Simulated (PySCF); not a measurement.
The aim was a calculation of cadmium atom (Cd), singlet (core potentials on Cd) with HF/def2-SVP (PySCF).

PySCF was given this input:
```python
from pyscf import gto, scf

mol = gto.M(
    atom='''
Cd    0.00000000    0.00000000    0.00000000
''',
    basis='def2-svp',
    ecp={'Cd': 'def2-svp'},
    verbose=4,
    spin=2,
)

mf = scf.UHF(mol)
mf.kernel()
```

It wrote (shortened):

```
PySCF version 2.14.0

[INPUT] verbose = 4
[INPUT] num. atoms = 1
[INPUT] num. electrons = 20
[INPUT] charge = 0
[INPUT] spin (= nelec alpha-beta = 2S) = 2
[INPUT] symmetry False subgroup None
[INPUT] Mole.unit = angstrom
[INPUT] Symbol           X                Y                Z      unit          X                Y                Z       unit  Magmom
[INPUT]  1 Cd     0.000000000000   0.000000000000   0.000000000000 AA    0.000000000000   0.000000000000   0.000000000000 Bohr   0.0

nuclear repulsion = 0
number of shells = 11
number of NR pGTOs = 57
number of NR cGTOs = 31
basis = def2-svp
ecp = {'Cd': 'def2-svp'}

******** <class 'pyscf.scf.uhf.UHF'> ********
method = UHF
initial guess = minao
damping factor = 0
level_shift factor = 0
DIIS = <class 'pyscf.scf.diis.CDIIS'>
diis_start_cycle = 1
diis_space = 8
diis_damp = 0
SCF conv_tol = 1e-09
SCF conv_tol_grad = None
SCF max_cycles = 50
direct_scf = True
direct_scf_tol = 1e-13
number electrons alpha = 11  beta = 9
Set gradient conv threshold to 3.16228e-05
init E= -152.216010506294

cycle= 1 E= -166.41872270366  delta_E= -14.2  |g|= 0.866  |ddm|= 2.32
cycle= 2 E= -166.687777968745  delta_E= -0.269  |g|= 0.419  |ddm|= 1.61
cycle= 3 E= -166.748727303477  delta_E= -0.0609  |g|= 0.0254  |ddm|= 0.35
cycle= 4 E= -166.749917391585  delta_E= -0.00119  |g|= 0.00851  |ddm|= 0.118
cycle= 5 E= -166.750072456007  delta_E= -0.000155  |g|= 0.00115  |ddm|= 0.0561
cycle= 6 E= -166.750074110111  delta_E= -1.65e-06  |g|= 0.000248  |ddm|= 0.00443
cycle= 7 E= -166.750074192868  delta_E= -8.28e-08  |g|= 3.57e-05  |ddm|= 0.000778
cycle= 8 E= -166.750074195397  delta_E= -2.53e-09  |g|= 1.1e-05  |ddm|= 0.000117
cycle= 9 E= -166.750074195647  delta_E= -2.5e-10  |g|= 1.87e-06  |ddm|= 4.6e-05
Extra cycle  E= -166.750074195651  delta_E= -3.87e-12  |g|= 8.33e-07  |ddm|= 3.23e-06
converged SCF energy = -166.750074195651  <S^2> = 2.00267  2S+1 = 3.0017794
```

Why isn't this the intended calculation, and what should change?

The spin (2S) was typed as 2, which fits the even electron count but gives the 5s¹5p¹ triplet in place of the 5s² singlet. The run ends without an error, but with the wrong result: -166.75007 Eh against -166.84661 Eh for the correct input (60.58 kcal/mol). Signs: electrons (alpha, beta) 11, 9 in place of 10, 10; <S^2> 2.00 in place of 0.00. Mend: spin=0.
```diff
     ecp={'Cd': 'def2-svp'},
-    spin=2,
 )
-mf = scf.UHF(mol)
+mf = scf.RHF(mol)
 mf.kernel()
```
